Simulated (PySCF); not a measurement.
A table of computed molecular properties with gaps.

```csv
no.,species (SMILES),atoms,electrons,dipole moment (D),HOMO energy (eV),LUMO energy (eV),smallest rotational constant (GHz)
1,COC1=CC[P@@](C)(=S)C1,20,86,5.71,-6.37,?,0.625
2,CC1=C(F)C/1=C\C1CCC1,21,74,2.35,-5.71,0.23,?
3,CC(=O)c1cc(F)pcp1,15,88,1.82,?,-3.05,0.518
4,C#CCP(CC=C)N(C)C,24,84,1.27,-5.80,0.02,?
5,CCCc1ccc(F)cc1,21,74,?,-6.92,-0.43,0.560
```

Levels: PBE0/pcSseg-1 for dipole moment, HOMO energy and LUMO energy; GFN2-xTB for smallest rotational constant. Geometries: GFN2-xTB. Each SMILES stands for a single optimised conformer of the isolated species, non-relativistic unless stated; the electronic structure was computed with PySCF and density fitting.

Dipoles, sizes and rotational constants follow the conformer. The torsions of the flexible species, by atom-mapped SMILES:
- `[CH3:1][C:2]1=[C:3]([F:4])[C:5]/1=[CH:6]\[CH:7]1[CH2:8][CH2:9][CH2:10]1`: C5–C6–C7–C8 -126°
- `[CH3:1][C:2](=[O:3])[c:4]1[cH:5][c:6]([F:7])[p:8][cH:9][p:10]1`: C1–C2–C4–C5 0°
- `[CH:1]#[C:2][CH2:3][P:4]([CH2:5][CH:6]=[CH2:7])[N:8]([CH3:9])[CH3:10]`: C2–C3–P4–C5 170°, C3–P4–C5–C6 -64°, P4–C5–C6–C7 116°, C3–P4–N8–C9 67°
- `[CH3:1][CH2:2][CH2:3][c:4]1[cH:5][cH:6][c:7]([F:8])[cH:9][cH:10]1`: C1–C2–C3–C4 180°, C2–C3–C4–C5 89°

The conformers of `COC1=CC[P@@](C)(=S)C1` aren't listed.

Q: What is the LUMO energy in row 1?

A: 0.38 eV.

Q: Row 2: the smallest rotational constant?

A: 0.527 GHz.

Q: What is the HOMO energy in row 3?

A: -7.43 eV.

Q: Row 4: the smallest rotational constant?

A: 0.581 GHz.

Q: Row 5: the dipole moment?

A: 2.03 D.

Q: In the completed table, which rows hold the lowest and the highest smallest rotational constant, and what is the mean?

A: Row 3 the lowest (0.518 GHz), row 1 the highest (0.625 GHz); the mean over the 5 rows is 0.562 GHz.

Q: In the completed table, which rows hold the lowest and the highest LUMO energy, and what is the mean?

A: Row 3 the lowest (-3.05 eV), row 1 the highest (0.38 eV); the mean over the 5 rows is -0.57 eV.

Q: What is the HOMO–LUMO gap, row by row?

A: row 1: 6.75, row 2: 5.94, row 3: 4.38, row 4: 5.82, row 5: 6.49 eV.

Run times: 5 timed runs behind this (PBE0/pcSseg-1 NMR shielding; inputs of 15 to 24 atoms) took 37 s to 3.1 min of wall time each (median 2 min), on one thread of Arm Neoverse V2 (where recorded). Some hosts were shared with other jobs.
